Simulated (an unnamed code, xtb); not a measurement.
PBE-D3(BJ) against CCSD(T) for [InH2]+, multiplicity 1. Each level is taken at its own relaxed geometries (xtb for GFN-FF, GFN1-xTB, GFN2-xTB; the unnamed code for the rest; where no basis is named, def2-TZVP with def2 ECPs; correlated levels with the program's default frozen cores; DFT functionals carry a dispersion term only where D3 is named).

The structure compared is the lowest at CCSD(T) among those that both levels reach and that pass the checks made (modes over 15 cm⁻¹, clear bonding, no singlet with degenerate open orbitals and, where defined, T1 under 0.022 for singlets or 0.03 for open shells and <S²> within 0.1 of the pure value). Its geometry at CCSD(T):

```xyz
3

In     0.0000     0.0000     0.0000
H      0.0000     0.0000     1.6683
H      0.0000     0.0000    -1.6683
```
Charge +1, spin multiplicity 1.

```
quantity                               GFN-FF  GFN1-xTB  GFN2-xTB     HF  PBE-D3(BJ)  PBE0-D3(BJ)    MP2  CCSD(T)
-------------------------------------  ------  --------  --------  -----  ----------  -----------  -----  -------
mean In–H bond (Å)                      1.772     1.668     1.740  1.669  (withheld)        1.665  1.651    1.668
highest mode (cm⁻¹)                         -      1969      1506   2114  (withheld)         2051   2141     2062
harmonic zero-point energy (kcal/mol)       -      6.83      4.90   7.80  (withheld)         7.61   7.94     7.57
```

Task: Estimate the withheld PBE-D3(BJ) values from the levels shown.

Result: 
- mean In–H bond (Å), PBE-D3(BJ): 1.678
- highest mode (cm⁻¹), PBE-D3(BJ): 1981
- harmonic zero-point energy (kcal/mol), PBE-D3(BJ): 7.35

PBE-D3(BJ) − CCSD(T): mean In–H bond (Å) +0.010; highest mode (cm⁻¹) -81; harmonic zero-point energy (kcal/mol) -0.22.

A dash: that level gave no like point that passes the checks, or, for GFN-FF, its modes and saddle points are not compared.

The ab initio and DFT runs are restricted. Only some starts were tried; other isomers or loose complexes may lie lower. Modes are matched by rank, not by symmetry. 

CCSD(T) is a level with limits of its own, so these are differences from it and not errors. Differences are taken before rounding.
CCSD(T): Frozen orbitals beyond the core potentials: 4.
GFN-FF builds its bonding topology from the geometry at which each relaxation starts.
Bonds are judged by distance (1.2 times the sum of covalent radii, 1.32 for bridging hydrogen, 1.5 where pieces are held stiffly; atoms across a flat four-ring of two O, N, S or halogen bridges, and doubly bridged s-block atoms, are not joined).
